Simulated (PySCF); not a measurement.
Lowest empty level (eV) of eight boron compounds: PBE beside ωB97X, computed with PySCF for isolated molecules in the bases named; differences from unrounded values. The eight are the first of their class met in an unordered collection, after screening for sound electronic states; none was chosen by its value. Each molecule has one DFT geometry for both levels.

```json
[
 {"molecule": "C₂H₆BNO₂, SMILES C=COB(N)O", "basis": "def2-TZVP", "ωB97X": "2.48", "PBE": "-0.67", "difference": "-3.15"},
 {"molecule": "C2H7BFNO, SMILES CCNB(O)F", "basis": "def2-TZVP", "ωB97X": "2.80", "PBE": "0.00", "difference": "-2.81"},
 {"molecule": "2-methyl-1,3,2-diazaborolidine (C3H9BN2), SMILES CB1NCCN1", "basis": "def2-TZVP", "ωB97X": "2.87", "PBE": "0.18", "difference": "-2.69"},
 {"molecule": "C4H5BO2, SMILES C#CB(O)C(C)=O", "basis": "def2-TZVP", "ωB97X": "0.67", "PBE": "-2.46", "difference": "-3.13"},
 {"molecule": "C4H7BFN, SMILES CCC1=NCB1F", "basis": "def2-TZVP", "ωB97X": "1.06", "PBE": "-2.32", "difference": "-3.38"},
 {"molecule": "C₂H₆BNO, SMILES O1CCB1N", "basis": "def2-TZVP", "ωB97X": "2.95", "PBE": "0.22", "difference": "-2.73"},
 {"molecule": "C3H5BFNO, SMILES FB(/C=N/C=O)C", "basis": "def2-TZVP", "ωB97X": "-0.36", "PBE": "-3.64", "difference": "-3.28"},
 {"molecule": "C₃H₇BO₃, SMILES COB1COCO1", "basis": "def2-TZVP", "ωB97X": "2.77", "PBE": "0.03", "difference": "-2.73"}
]
```

PBE lies below ωB97X in 8 and above it in 0 of the eight; the mean signed difference is -2.99 and the largest -3.38 eV.
